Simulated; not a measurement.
# Reading a saddle point

A first-order saddle point of CH₅ClOSi, singlet, PBE0-D4/def2-TZVP, with one imaginary mode of 374i cm⁻¹:

Si1  (-0.134, 0.548, 0.530)
O2  (1.342, -0.626, 0.247)
C3  (-0.772, 0.242, -1.056)
H4  (0.840, -0.735, -0.664)
H5  (0.600, 1.767, 0.918)
Cl6  (-0.883, -0.345, 2.232)
H7  (1.371, -1.449, 0.755)
H8  (-0.767, 1.053, -1.778)
H9  (-1.597, -0.454, -1.183)
(Å)

Computed with an electronic-structure code (basis: def2-TZVPP and def2-QZVPP); correlated methods freeze the cores. Extrapolation: Hartree–Fock as exp(−7.88 √X), correlation as X^−2.97.

Q: Which contacts change along the imaginary mode, and what lies on either side? (A judgement: the text doesn't fix the answer.)

A: By the calculation: The step is CH₅ClOSi ([CH3][SiH]([OH])[Cl]) → CH₃ClSi ([CH2][SiH][Cl]) + H₂O (still joined by a long Si–O bond), with the molecules in contact on both sides. Shortening one way: O2–H4; lengthening the same way: Si1–O2, C3–H4.
```csv
pair,one side (Å),saddle (Å),other side (Å)
O2–H4,3.05,1.05,0.97
Si1–O2,1.64,1.91,2.08
C3–H4,1.09,1.93,2.64
```

Q: Which side is lower, and how far does the saddle lie above each? (An estimate is asked for; the value comes from the calculation.)

A: The calculation gives: The side with Si1–O2, C3–H4 short is lower by 316.9 kJ/mol; the saddle lies 326.8 kJ/mol above it and 9.9 kJ/mol above the other (CCSD(T) at an estimated basis limit (MP2 extrapolated from triple and quadruple zeta, plus CCSD(T) − MP2 in triple zeta); electronic energies).

T1 diagnostic: at most 0.013.

Labels in which every atom is bracketed show which atoms are joined, not bond orders.

For scale, one of the runs: CCSD(T)/def2-TZVPP, 216 basis functions, launched by `dft run in.yaml --threads 4 --pin off --events-out ev --progress --plain --max-ram 9574MiB`. The run took 59 s on 4 CPU threads of an Arm Neoverse V2 (shared host), with 3.1 GiB of host memory at its peak.
